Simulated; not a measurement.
All-electron atom: W+ in [Xe] 4f14 5d4 6s1. All-electron calculation, scalar-relativistic Kohn-Sham, PBEsol, spin-unpolarised, spherical densities, point nucleus. Program: a radial shooting solver on a logarithmic mesh with Libxc functionals.

Local quantities along the radius. ELF = 1/(1 + alpha^2) is the electron localisation function; alpha = (tau - tau_W)/tau_unif compares the Pauli kinetic energy density with that of the uniform gas; r v_xc is r times the local exchange-correlation potential (hartree bohr). tau is taken from the large components.

r (bohr)	ELF	alpha	r v_xc
0.001972	0.999	0.02849	-0.1700
0.002652	0.999	0.03346	-0.2067
0.003594	0.998	0.04202	-0.2525
0.00487	0.997	0.05723	-0.3056
0.006601	0.993	0.08641	-0.3635
0.008946	0.979	0.1482	-0.4214
0.01212	0.921	0.2932	-0.4714
0.01643	0.708	0.6417	-0.5068
0.02227	0.395	1.238	-0.5327
0.02994	0.354	1.351	-0.5922
0.04058	0.594	0.8274	-0.7277
0.05499	0.743	0.5887	-0.8538
0.07453	0.583	0.8461	-0.8991
0.101	0.344	1.381	-0.9175
0.1369	0.581	0.8490	-1.102
0.1855	0.713	0.6346	-1.218
0.2514	0.335	1.407	-1.110
0.338	0.430	1.150	-1.238
0.4581	0.714	0.6334	-1.438
0.6209	0.531	0.9402	-1.337
0.8415	0.343	1.385	-1.173
1.14	0.551	0.9028	-1.163
1.546	0.497	1.005	-1.050
2.095	0.252	1.721	-0.8770
2.839	0.210	1.939	-0.7654
3.817	0.168	2.225	-0.5843
5.173	0.047	4.507	-0.3951
7.011	0.003	19.09	-0.2320

On this mesh the ELF has minima near r = 0.026, 0.10, 0.29, 0.84 bohr, which separate the shells, and maxima near 0.055 (0.74), 0.19 (0.71), 0.46 (0.71), 1.3 (0.58).

The run behind this took 0.16 s (wall time) on one thread of Arm Neoverse V2. The host was shared with other jobs.
